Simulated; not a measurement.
The same path of Cl3HOSn + ClH (8 atoms, charge 0, multiplicity 1) was run 3 times with different band settings. Lost on the way: Cl7–H8. Made: Sn1–Cl7, O2–H8.

Theory: RKS B3LYP-D4/def2-SVP.

Relaxed end points:

```xyz
8
Properties=species:S:1:pos:R:3
Sn -0.096 0.022 -0.081
O -0.051 -0.177 1.900
H -0.659 0.433 2.347
Cl 2.045 0.392 -0.910
Cl -1.412 1.931 -0.437
Cl -1.127 -1.799 -1.101
Cl 1.615 -2.645 1.584
H 0.927 -1.701 2.173
```

```xyz
8
Properties=species:S:1:pos:R:3
Sn 0.534 -0.190 -0.065
O -0.618 -0.482 2.093
H -1.336 -1.116 1.928
Cl 1.672 -0.092 -2.129
Cl 0.040 2.060 0.340
Cl -1.282 -1.600 -0.644
Cl 2.210 -1.183 1.289
H 0.021 -0.941 2.663
```

Common settings: optimiser quadratic models (default); start path through a guess of the saddle point; force threshold 0.05 eV/Å; end points relaxed.

| run | movable images | climbing image | spring | iteration limit |
| --- | --- | --- | --- | --- |
| 1 | 9 | yes | 5.0 eV/Å² | 47 |
| 2 | 9 | yes | 2.0 to 10.0 eV/Å², energy-weighted | 58 |
| 3 | 2 | no | 5.0 eV/Å² | 60 |

Q: What does each run give, and how far can it be trusted?

A: Run 1: converged after 14 iterations, highest image 0.174 eV above the first end. A vibrational analysis at the climbing image gives one clearly imaginary mode, 589i cm⁻¹: a first-order saddle point.
Run 2: converged after 14 iterations, highest image 0.174 eV above the first end. Another band between the same ends (9 images) ends at a top of the same energy, where a vibrational analysis finds 1 clearly imaginary mode.
Run 3: converged after 45 iterations, highest image 0.000 eV above the first end. The highest image is an end point: on this band no image between the ends rises above it. Between wells the path still climbs a hump at image 2, 0.17 eV above the well before it. So few images can step over the top or miss a turn of the path.
The orbitals stay closed-shell, which can raise the energy where a bond breaks towards radicals; this wasn't checked here.

Wall times: B3LYP-D4/def2-SVP relaxation (2 runs, 8 atoms), 24 to 43 s each; B3LYP-D4/def2-SVP vibrational analysis, 79 s; B3LYP-D4/def2-SVP path search (3 runs, 8 atoms), 5.6 to 7.6 min each. They ran on 4 threads of AMD EPYC 7R43 (Zen 3). Launch command: `dft run input.yaml --threads 4 --pin off --max-ram 5120MiB --backend cpu --events-out ev --progress --plain --runs-dir out`. The times give a sense of scale, and aren't a controlled comparison. The hosts were shared, and the program was a development build.
